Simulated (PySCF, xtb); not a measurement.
Ga(F)2(OMe) (CH₃F₂GaO), SMILES C[O][Ga]([F])[F]. One conformer was computed; it need not be the lowest.

Harmonic wavenumbers (cm⁻¹) from GFN2-xTB (xtb) at its own minimum, in rising order: 53, 74, 108, 119, 155, 265, 408, 477, 497, 1003, 1105, 1113, 1392, 1443, 1445, 2916, 2962, 2966.

What does PBE-D3(BJ)/def2-SVP (PySCF) give at its own minimum? (Estimate from the structure and the level; the computed values follow.)

62, 99, 101, 177, 181, 271, 595, 693, 727, 1072, 1129, 1156, 1418, 1419, 1424, 2933, 3023, 3023. Paired by order, the mean absolute difference is 61 cm⁻¹ and the zero-point energies are 26.5 and 27.9 kcal/mol.
